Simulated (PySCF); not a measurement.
A calculated (B3LYP, PySCF 2.14, aug-cc-pwCVTZ-X2C, the spin-free X2C one-electron Hamiltonian (Gaussian nucleus)) atom or ion has these occupied shells.

```
shell  electrons  orbital energy (eV)  rms radius, mean of both spins (bohr)
   1s          2            -103844.0                                 0.0163
   2s          2             -19125.4                                 0.0661
   2p          6             -16237.1                                 0.0617
   3s          2              -4770.7                                  0.169
   3p          6              -3952.2                                  0.173
   3d         10              -3141.3                                  0.158
   4s          2              -1188.2                                  0.365
   4p          6              -917.58                                  0.391
   4d         10              -613.44                                  0.412
   4f         14              -290.82                                  0.420
   5s          2              -259.79                                  0.776
   5p          6              -177.80                                  0.873
   5d         10              -83.895                                   1.06
   6s          2              -48.988                                   1.78
   6p          6              -29.902                                   2.18
```

(1) Name the element and its charge.

Results:

(1) Ra²⁺ (radium, charge +2), in [Rn], closed-shell 1S.
